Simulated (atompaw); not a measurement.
## How hard is this phosphorus PAW (atompaw) potential?

P (Z = 15), PAW, made with atompaw 4.2.0.5 (PBE, scalar-relativistic). Core [He], reference 2s2 2p6 3s2 3p3. Waves: 2s (bound): rc 0.50 bohr; 3s (bound): rc 0.95 bohr; 2p (bound): rc 0.75 bohr; 3p (bound): rc 0.95 bohr. Local part: vpsmatchnc scheme with l = 2 at 0 Ry, radius 0.75 bohr. Core correction: smooth core density matched at 0.60 bohr. Augmentation charge: sinc compensation charge, radius 0.85 bohr; PAW radius 0.95 bohr; waves and projectors: modrrkj vanderbiltortho.

The pseudo-atom Hamiltonian at the reference potential is diagonalised in spherical Bessel functions j_l(qr) that vanish at 20 bohr, with q² up to the cutoff. All-electron valence levels (Ry): 2s -12.7881, 3s -1.0267, 2p -9.1501, 3p -0.4047.

Task: How do the lowest levels (Ry) of each channel move with the cutoff, and are there ghosts?

Result:

```
cutoff (Ry)      s #1     s #2     s #3     p #1     p #2    p #3    d #1    d #2    f #1    f #2  Σ f·Δε (mRy)
          8   -6.0018  -0.3790   0.0115  -0.9283   0.0107  0.0934  0.0640  0.1441  0.1141  0.2422       65445.2
         18   -9.5974  -0.7799  -0.0138  -2.1746  -0.0424  0.0609  0.0637  0.1424  0.1141  0.2422       49814.8
         35  -12.1585  -0.9984  -0.0263  -6.8425  -0.3237  0.0309  0.0636  0.1416  0.1141  0.2422       15404.4
         55  -12.7320  -1.0260  -0.0279  -8.4914  -0.3929  0.0277  0.0636  0.1413  0.1141  0.2422        4100.8
         90  -12.7784  -1.0266  -0.0279  -9.0658  -0.4044  0.0273  0.0635  0.1412  0.1141  0.2422         526.4
        140  -12.7830  -1.0267  -0.0279  -9.1446  -0.4047  0.0273  0.0635  0.1411  0.1141  0.2422          43.1
        230  -12.7878  -1.0267  -0.0279  -9.1498  -0.4047  0.0272  0.0635  0.1411  0.1141  0.2422           2.4
        400  -12.7881  -1.0267  -0.0279  -9.1501  -0.4047  0.0272  0.0635  0.1411  0.1141  0.2422           0.0
```

Result: no extra level below or beside the all-electron valence levels (s, p, d, f tested); 10 mRy is reached at 200 Ry and 1 mRy at over 300 Ry.

Time and hardware: the atompaw run behind this needed 1.3 s on one thread (processor not recorded).
